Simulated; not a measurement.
Ta(NEt)F3 (C2H5F3NTa). The state is a triplet with charge 0. Geometry PBE-D4/def2-SVP; atoms count from 1.

Cartesian coordinates in Å:
```
Ta -1.039 1.859 0.559
N -0.021 0.209 0.861
C 0.622 -0.970 0.476
C 0.667 -1.301 -1.019
H 1.656 -0.950 0.920
H 0.154 -1.808 1.063
H 1.196 -2.258 -1.197
H -0.359 -1.387 -1.430
H 1.194 -0.503 -1.579
F -2.655 1.146 1.245
F -1.862 2.965 -0.758
F 0.446 2.999 0.858
```

In the def2 sets Ta takes a core potential; there is no spin–orbit coupling. At PBE0-D4/def2-TZVP a singlet of charge 0 lies 2.76 eV below the triplet, each at its own geometry.

(1) Estimate the Mulliken populations from the PBE0/def2-TZVP orbitals of the program.

(2) Where does the spin sit?

(3) And the Mayer bond orders between heavy atoms (over 0.3)?

## Answers

(1) 
```csv
atom,charge (e),spin (α − β),d electrons
Ta1,1.32,1.05,2.57
N2,-0.36,0.82,–
C3,-0.11,-0.05,–
C4,-0.37,0.00,–
H5,0.16,0.07,–
H6,0.16,0.07,–
H7,0.13,0.00,–
H8,0.13,0.00,–
H9,0.13,0.00,–
F10,-0.39,0.01,–
F11,-0.41,0.00,–
F12,-0.39,0.01,–
```
Mulliken values depend strongly on the basis.

(2) Summed by element: Ta 1.05, N 0.82, C -0.05, H 0.14, F 0.03, of 2 unpaired in all. Largest on single atoms: Ta1 1.05, N2 0.82, H6 0.07.

(3) Ta1–N2 1.25 (1.96 Å); Ta1–F10 1.00 (1.90 Å); Ta1–F11 0.96 (1.91 Å); Ta1–F12 1.00 (1.90 Å); N2–C3 1.05 (1.40 Å); C3–C4 0.99 (1.53 Å).
